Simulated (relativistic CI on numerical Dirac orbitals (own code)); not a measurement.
Line list: Electric-dipole lines, Hs24+

Computed by Dirac-Coulomb-Breit CI, KLI orbitals optimised for each configuration, a model potential for QED, unscaled Slater integrals (own radial code, finite nucleus).

Configuration list (outside the closed core [Xe] 4f14 5d10): 5f⁴6s², 5f⁶, 5f⁵6s, 5f⁴6s6p, 5f³6s²6p, 5f⁵6p, 5f³6s²5g, 5f³6s6p², 5f³6s²6d, 5f²6s²6p6d, 5f³6s²7s, 5f³6s²7d, 5f³6s²8s, 5f²6s²6p², 5f²6s6p³, 5f6s²6p³, 5f6s²5g6p², 5f6s²6p²6d, 5f6s²6p²7s. Double excitations out of closed p, d and f shells are left out; levels of such configurations are missing from the list, as are those of other unlisted configurations, and high levels can miss mixing partners.

```
λ vac (Å)            Lower             Upper   A (s⁻¹)        gf  Branching (%)
   363.25   5f⁴6s² ⁵I4 [1]  5f⁵6s ³G°4 [381]  2.48e+06  4.42e-04           51.0
   364.88   5f⁴6s² ⁵I4 [1]  5f⁵6s ³F°3 [376]  3.63e+06  5.07e-04           59.1
   372.19   5f⁴6s² ⁵I4 [1]  5f⁵6s ³F°3 [356]  6.15e+06  8.93e-04           74.8
   383.04   5f⁴6s² ⁵I4 [1]  5f⁵6s ³F°4 [335]  1.60e+06  3.17e-04           44.1
   385.03   5f⁴6s² ⁵I4 [1]  5f⁵6s ³G°3 [332]  1.61e+06  2.51e-04           35.9
   385.62   5f⁴6s² ⁵I4 [1]  5f⁵6s ³H°4 [328]  3.31e+06  6.65e-04           67.6
   399.94   5f⁴6s² ⁵I4 [1]  5f⁵6s ³I°5 [306]  9.26e+05  2.44e-04           42.9
   419.17   5f⁴6s² ⁵I4 [1]  5f⁵6s ³F°3 [272]  1.69e+06  3.12e-04           53.8
   426.53   5f⁴6s² ⁵I4 [1]  5f⁵6s ³H°4 [258]  1.19e+06  2.92e-04           54.5
   426.95   5f⁴6s² ³F2 [2]  5f⁵6s ³D°1 [322]  6.25e+06  5.13e-04           79.8
   427.20   5f⁴6s² ³F2 [2]  5f⁵6s ³F°2 [321]  3.05e+06  4.17e-04           63.4
   430.77   5f⁴6s² ⁵I4 [4]  5f⁵6s ³G°4 [394]  5.59e+06  1.40e-03            1.5
   443.98   5f⁴6s² ⁵I4 [1]  5f⁵6s ⁵P°3 [232]  1.27e+06  2.63e-04           52.5
   455.96   5f⁴6s² ⁵I4 [1]  5f⁵6s ³H°4 [215]  1.74e+06  4.88e-04           68.0
   458.03   5f⁴6s² ⁵I5 [3]  5f⁵6s ⁵I°4 [316]  1.12e+06  3.18e-04           30.1
   467.05  5f⁴6s² ³M8 [11]  5f⁵6s ³K°8 [383]  1.44e+06  8.01e-04           58.0
   472.38   5f⁴6s² ³F2 [2]  5f⁵6s ³F°2 [253]  2.17e+06  3.64e-04           67.7
   482.29   5f⁴6s² ⁵I4 [1]  5f⁵6s ³I°5 [190]  1.24e+06  4.77e-04           68.6
   503.42   5f⁴6s² ⁵I4 [1]  5f⁵6s ⁵H°3 [171]  2.31e+06  6.15e-04           77.9
   566.39  5f⁴6s² ⁵F4 [17]  5f⁵6s ³G°5 [331]  1.47e+06  7.78e-04           35.3
```

Terms are leading LS components. Brackets give the number of a level in order of energy, since labels repeat. The list gives strong lines, with weight on those to low levels, without lines whose two gauges differ by over a factor of 2.5, among the lowest 400 of 8153 levels, so that lines to higher ones, which can be the strongest, are missing. Levels whose partners in the same complex of configurations lie outside the list can be far off, and so can their lines. Rates are taken at the computed energies, electric ones in the length gauge.

At this charge transitions that keep the count of f electrons are usually good to a few per cent. Terms inside the open d or f shell come out 10 to 20 % too wide with unscaled integrals. Levels that differ in their count of f electrons can be misplaced by several ten thousand cm⁻¹, since the correlation energy of f electrons is missing or only estimated; rates across such gaps can be off by orders of magnitude.

LS names give the leading component of a level, which can be under half, so a name can repeat, a term be missing and a line seem to break the LS rules.

Cost: the run behind this took 10 s on one thread of Intel Xeon Platinum 8375C (Ice Lake). The host was shared with other jobs, which can slow a run.
